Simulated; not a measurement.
The numbers below are computed, except where a source is named.
F I, configuration [He] 2s2 2p4 3p1 (not the ground configuration). Level of theory: Dirac Kohn-Sham, PBE, spin-unpolarised, spherical densities, point nucleus; open shells are shared between the two j in proportion to 2j + 1 (a radial shooting solver on a logarithmic mesh with Libxc functionals).

Normalised radial functions P(r) = r R(r) (large component), r in bohr:

| r | 2s1/2 | 3p3/2 |
|---|---|---|
| 0.01078 | 0.1246 | 0.0004 |
| 0.01393 | 0.1563 | 0.0007 |
| 0.01813 | 0.1956 | 0.0011 |
| 0.02361 | 0.2419 | 0.0018 |
| 0.0305 | 0.2926 | 0.0030 |
| 0.03971 | 0.3485 | 0.0048 |
| 0.05171 | 0.4031 | 0.0077 |
| 0.0668 | 0.4465 | 0.0121 |
| 0.08698 | 0.4686 | 0.0188 |
| 0.1133 | 0.4501 | 0.0286 |
| 0.1463 | 0.3740 | 0.0418 |
| 0.1905 | 0.2185 | 0.0595 |
| 0.2481 | -0.0212 | 0.0808 |
| 0.3204 | -0.3180 | 0.1030 |
| 0.4173 | -0.6436 | 0.1234 |
| 0.5433 | -0.9143 | 0.1346 |
| 0.7018 | -1.0459 | 0.1289 |
| 0.9139 | -1.0020 | 0.0992 |
| 1.19 | -0.7986 | 0.0421 |
| 1.537 | -0.5294 | -0.0372 |
| 2.002 | -0.2764 | -0.1366 |
| 2.606 | -0.1096 | -0.2413 |
| 3.367 | -0.0320 | -0.3328 |
| 4.384 | -0.0060 | -0.4042 |
| 5.709 | -0.0006 | -0.4156 |
| 7.374 | 0.0000 | -0.3466 |
| 9.602 | 0.0000 | -0.2209 |
| 12.5 | 0.0000 | -0.1056 |
| 16.15 | 0.0000 | -0.0363 |
| 21.03 | 0.0000 | -0.0077 |

2s1/2: eigenvalue -42.180 eV, 1 radial node at r = 0.243 bohr, <r> = 0.962 bohr, 90 % of the charge inside 1.53 bohr. 3p3/2: eigenvalue -1.444 eV, 1 radial node at r = 1.37 bohr, <r> = 6.18 bohr, 90 % of the charge inside 9.50 bohr.

Timing: the calculation behind this took 0.07 s (wall time) on one thread (processor not recorded).
